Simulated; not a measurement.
Input (PBE/def2-TZVPD):

Input:
```yaml
crystal:
  periodic: [false, false, false]
  atoms:
    - {symbol: Cu, position_ang: [-0.00000000, -0.00000000, -1.68966090]}
    - {symbol: I, position_ang: [0.00000000, 0.00000000, 0.92453144]}
basis:
  gaussian:
    orbitals: def2-TZVPD
hamiltonian:
  xc: {name: PBE}
total_charge: -1
magnetization: {spin_polarized: true, initial_magnetization: 1}
output: {forces: true}
```

End of the output:

```
WARN dft: RAYON_NUM_THREADS=1 ignored (pool sized by the plan → 1); use --threads N
Functional definition: PBE
integrals: 0.04 GiB planned
883 factors; their error is unknown
mean field: 0.35 GiB planned
mean field evaluation 1: about -51727.0883 eV, gradient 3.4e2 eV
mean field evaluation 2: about -47328.7067 eV, gradient 8.0e2 eV
mean field evaluation 4: about -52118.1975 eV, gradient 4.9e2 eV
mean field evaluation 8: about -52300.3765 eV, gradient 4.6e2 eV
mean field evaluation 16: about -52737.4894 eV, gradient 6.7e0 eV
mean field evaluation 32: about -52708.8678 eV, gradient 2.7e1 eV
mean field evaluation 64: about -52716.0680 eV, gradient 9.8e0 eV
mean field -52737.70951132 eV, -1938.0750776378 hartree, gradient 4.9e-6 eV, S^2 0.753445; 6 other end points of the search recorded, 0 dependent functions left out
the calculation of the forces begins
reference -52737.70955131 eV, -1938.0750791071 hartree; 28, 27 occupied and 79, 80 virtual orbitals, 883 factors
Total energy: -52737.70955131 eV, -1938.0750791071 hartree
Atom 0 at    -0.000000    -0.000000    -1.689661 Å, force    -0.000000    -0.000000     0.282535 eV/Å
Atom 1 at     0.000000     0.000000     0.924531 Å, force     0.000000     0.000000    -0.282535 eV/Å
Dipole moment:    -0.000000    -0.000000     0.474715 e Å
```
